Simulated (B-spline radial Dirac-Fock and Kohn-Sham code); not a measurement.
## Dipole and non-dipole photoemission parameters of Fl 5d5/2

System: the Fl atom, configuration 1s2 2s2 2p6 3s2 3p6 3d10 4s2 4p6 4d10 4f14 5s2 5p6 5d10 5f14 6s2 6p6 6d10 7s2 7p2 (predicted ground configuration); threshold 308.8 eV (orbital energy of the model). Calculated with a radial atomic solver, using Dirac-Hartree-Slater photoionisation with a Latter tail; cross sections with all multipoles, angular parameters from the dipole term and its interference with E2.

For linearly polarised light dσ/dΩ = σ/(4π) [1 + β P₂(cos θ) + (δ + γ cos²θ) sin θ cos φ], with θ from the polarisation vector and φ the angle between the beam and the projection of the electron momentum on the plane normal to the polarisation.

| hν (eV) | σ (kb) | β | γ | δ |
| --- | --- | --- | --- | --- |
| 347 | 238 | 0.329 | 0.340 | -0.039 |
| 400 | 191 | -0.451 | -0.626 | 0.183 |
| 460 | 180 | -0.883 | 0.263 | -0.069 |
| 471 | ? | ? | ? | ? |
| 567 | 183 | -0.625 | -0.120 | 0.051 |
| 600 | 183 | -0.490 | -0.141 | 0.076 |
| 687 | 180 | -0.161 | -0.071 | 0.105 |
| 773 | 173 | 0.099 | 0.049 | 0.105 |
| 1000 | 148 | 0.554 | 0.268 | 0.072 |
| 1253.6 | 119 | 0.842 | 0.324 | 0.039 |
| 1260 | 118 | 0.848 | 0.324 | 0.039 |
| 2240 | 53.4 | 1.270 | 0.095 | -0.001 |
| 2620 | 40.8 | 1.334 | 0.025 | -0.001 |
| 2984.4 | 32.3 | 1.375 | -0.016 | 0.001 |
| 3610 | 22.4 | 1.417 | -0.038 | 0.008 |
| 4040 | 17.8 | 1.433 | -0.026 | 0.012 |
| 4680 | 13.0 | 1.445 | 0.020 | 0.020 |
| 6000 | 7.45 | 1.446 | 0.175 | 0.036 |
| 7000 | 5.16 | 1.435 | 0.315 | 0.048 |
| 9251.7 | 2.56 | 1.398 | 0.643 | 0.076 |
| 12100 | 1.25 | 1.343 | 1.039 | 0.111 |

Task: Give the values at 471 eV.

Result: σ = 179 kb, β = -0.893, γ = 0.221, δ = -0.062.
